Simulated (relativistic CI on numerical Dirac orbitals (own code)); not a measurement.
**Radial parameters of Th13+**

Method of calculation: Dirac-Coulomb-Breit CI, orbitals from a KLI potential per configuration, model QED, unscaled Slater integrals (own radial code, finite nucleus).

Slater integrals F^k, G^k are unscaled and averaged over j, outside the closed core [Kr] 4d10 4f14; ζ comes from projecting the Hamiltonian with its Breit term on Σ l·s of the shell.

- 5s²5p⁶5d⁹: ζ(5d) = 23316 cm⁻¹; <r>(5d) = 0.8867, <r^2>(5d) = 0.885 (bohr units).
- 5s²5p⁶5d⁸5f: F^2(5d,5d) = 119210, F^4(5d,5d) = 81709, ζ(5d) = 23593, F^2(5d,5f) = 99528, F^4(5d,5f) = 66114, G^1(5d,5f) = 120820, G^3(5d,5f) = 76037, G^5(5d,5f) = 54823, ζ(5f) = 2200.4 cm⁻¹; <r>(5d) = 0.884, <r^2>(5d) = 0.8798, <r>(5f) = 1.107, <r^2>(5f) = 1.393 (bohr units).
- 5s²5p⁵5d¹⁰: ζ(5p) = 255300 cm⁻¹; <r>(5p) = 0.7671, <r^2>(5p) = 0.6597 (bohr units).

Question: Give the Racah parameters of the d shell in 5s²5p⁶5d⁸5f.

Answer: B = F²/49 − 5F⁴/441 = 1506 cm⁻¹ and C = 35F⁴/441 = 6485 cm⁻¹.

In this model ζ of a weakly bound d, f or g electron outside closed shells comes out too small, for d by up to a factor of two or three and at times with the wrong sign; that of an outer p electron is too small as well.

Averages of the first 10 configurations, taken without configuration mixing, which lowers the lowest level and can move excited configurations by several eV; other configurations of the list can lie among them:

```tsv
Configuration	Parity	States	Average energy above the lowest level (eV)
5s²5p⁶5d⁹	even	10	3.9
5s²5p⁶5d⁸5f	odd	630	106.1
5s²5p⁵5d¹⁰	odd	6	120.8
5s²5p⁶5d⁸6s	even	90	73.2
5s²5p⁶5d⁸6p	odd	270	104.2
5s²5p⁶5d⁸5g	even	810	180.3
5s5p⁶5d¹⁰	even	2	215.1
5s²5p⁶5d⁷6s6p	odd	1440	175.3
5s²5p⁵5d⁹5f	even	840	222.2
5s²5p⁶5d⁷5f6s	odd	3360	177.1
```

The calculation behind this took 2.4 s on one thread of Arm Neoverse V1. The host was shared, so the time is rough.
